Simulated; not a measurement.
```yaml
crystal:
  periodic: [false, false, false]
  atoms:
    - {symbol: Ga, position_ang: [0.768623, 0.418701, -0.702927]}
    - {symbol: Ga, position_ang: [-1.184460, -2.134140, 0.174503]}
    - {symbol: Ga, position_ang: [-1.029845, 4.041027, 1.058052]}
    - {symbol: Ga, position_ang: [-1.784040, 1.684474, -0.031682]}
    - {symbol: Ga, position_ang: [1.594316, -2.195171, 0.479526]}
    - {symbol: As, position_ang: [2.878726, -0.387662, -0.042115]}
    - {symbol: As, position_ang: [0.297387, 2.808058, -0.681079]}
    - {symbol: As, position_ang: [0.026866, -3.843534, 1.067338]}
    - {symbol: As, position_ang: [-1.567563, -0.391743, -1.321625]}
basis:
  gaussian: {orbitals: def2-TZVP, initial_orbitals: start.molden}
magnetization: {spin_polarized: true, initial_magnetization: 1}
hamiltonian: {xc: pbe0, dispersion: d4}
scf: {omitted_lower_state_checks: [starts]}
output: {orbitals: {seedname: orbitals}}
```

The file start.molden holds the orbitals of an earlier run on this structure, at another level or in another basis.

```sh
$ dft run in.yaml --threads 6 --pin off --events-out ev --progress --plain --max-ram 7833MiB
```

Task: Does this run fit into the memory that it is given?

Result: No. It has 432 basis functions, and the program plans for 11 GiB where 8 GiB are given.

Run time: the PBE0-D4/def2-TZVP single point behind this (9 atoms in its input) lasted 13 s of wall time on 6 threads of Intel Xeon at 2.5 GHz. The host was shared, and the program was a development build.
